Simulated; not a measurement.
Trial structure: C2H10OSi2 (intended: SMILES OCC([SiH3])[SiH3]), positions of O1 and Si5 exchanged.

```xyz
15

O     -1.7945     0.4905    -0.3369
C      0.3596    -0.2870     1.2842
C     -0.1770    -0.4374    -0.1420
Si     1.0446     0.2202    -1.4070
Si     1.5015    -1.0816     1.4534
H      1.8076    -0.9293     2.3851
H      0.6065     0.7797     1.4900
H     -0.4202    -0.6157     2.0079
H     -0.3658    -1.5108    -0.3556
H      1.2983     1.6460    -1.1512
H      0.4891     0.0553    -2.7586
H      2.3071    -0.5268    -1.3077
H     -2.7793    -0.0370     0.6190
H     -1.5760     1.9209    -0.0748
H     -2.3016     0.3133    -1.7057
```
Charge 0, spin multiplicity 1.

**Question.** Describe the outcome of relaxing it with PBE/def2-TZVP, restricted.

**Answer.** After 63 energy evaluations the energy has fallen by 415.7 kcal/mol and it ends as a complex of C2H8Si2 + H2O (closest contact H10···H14 2.6 Å), SMILES O.[SiH]CC[SiH3]. Against the start: Newly counted as bonds: O1–H13 (1.47 → 0.97 Å), O1–H14 (1.47 → 0.97 Å), C3–H15 (2.74 → 1.10 Å). The end point (C1): minimum of the loosely bound pieces.

Final geometry:
```xyz
15

O     -2.8057     1.4132    -0.8972
C      0.7174    -0.7039     1.3849
C     -0.1733    -0.7852     0.1355
Si     0.4316     0.3832    -1.2141
Si     2.4079    -1.5867     1.3068
H      2.8984    -0.9710     2.6338
H      0.7894     0.3228     1.7831
H      0.2670    -1.2793     2.2318
H     -0.1680    -1.8086    -0.2779
H      0.2993     1.8148    -0.7829
H     -0.3012     0.2111    -2.5093
H      1.8933     0.1391    -1.4626
H     -2.8037     1.1898    -1.8431
H     -2.2282     2.1930    -0.8384
H     -1.2243    -0.5320     0.3497
```

Another start of this set ends 35.2 kcal/mol lower at this level (the intended structure, SMILES OCC([SiH3])[SiH3]; C1). Distances between the pieces and their soft modes are only loosely converged. Bonds are judged by distance (1.2 times the sum of covalent radii, 1.32 for bridging hydrogen, 1.5 where pieces are held stiffly; atoms across a flat four-ring of two O, N, S or halogen bridges, and doubly bridged s-block atoms, are not joined).
